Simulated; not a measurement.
The numbers below are computed, except where a source is named.
All-electron atom: Md30+ in [Xe] 4f14 5d3. Code: a radial shooting solver on a logarithmic mesh with Libxc functionals. Model: Dirac Kohn-Sham, PBE, spin-unpolarised, spherical densities, point nucleus; open shells are shared between the two j in proportion to 2j + 1.

Unscreened Slater integrals over Kohn-Sham orbitals (eV). Large and small components are both included. Empty in this configuration: 6s1/2.

| integral | value |
|---|---|
| F0(5d5/2,5d5/2) | 38.146 |
| F2(5d5/2,5d5/2) | 20.183 |
| F4(5d5/2,5d5/2) | 13.994 |
| F0(5d5/2,5d3/2) | 38.618 |
| F2(5d5/2,5d3/2) | 20.400 |
| G2(5d5/2,5d3/2) | 20.298 |
| G4(5d5/2,5d3/2) | 14.079 |
| F0(5d5/2,5p3/2) | 39.284 |
| F2(5d5/2,5p3/2) | 20.814 |
| G1(5d5/2,5p3/2) | 26.368 |
| G3(5d5/2,5p3/2) | 16.858 |
| F0(5d5/2,5p1/2) | 41.025 |
| G3(5d5/2,5p1/2) | 15.520 |
| F0(5d5/2,6s1/2) | 30.545 |
| G2(5d5/2,6s1/2) | 5.2648 |
| F0(5d3/2,5d3/2) | 39.120 |
| F2(5d3/2,5d3/2) | 20.677 |
| F0(5d3/2,5p3/2) | 39.819 |
| F2(5d3/2,5p3/2) | 21.155 |
| G1(5d3/2,5p3/2) | 26.833 |
| G3(5d3/2,5p3/2) | 17.195 |
| F0(5d3/2,5p1/2) | 41.678 |
| G1(5d3/2,5p1/2) | 25.831 |
| F0(5d3/2,6s1/2) | 30.750 |
| G2(5d3/2,6s1/2) | 4.8207 |
| F0(5p3/2,5p3/2) | 40.587 |
| F2(5p3/2,5p3/2) | 21.795 |
| F0(5p3/2,5p1/2) | 42.584 |
| G2(5p3/2,5p1/2) | 20.930 |
| F0(5p3/2,6s1/2) | 31.037 |
| G1(5p3/2,6s1/2) | 3.8086 |
| F0(5p1/2,5p1/2) | 45.135 |
| F0(5p1/2,6s1/2) | 31.824 |
| G1(5p1/2,6s1/2) | 3.1279 |
| F0(6s1/2,6s1/2) | 26.956 |

The calculation behind this took 0.17 s on one thread (processor not recorded).
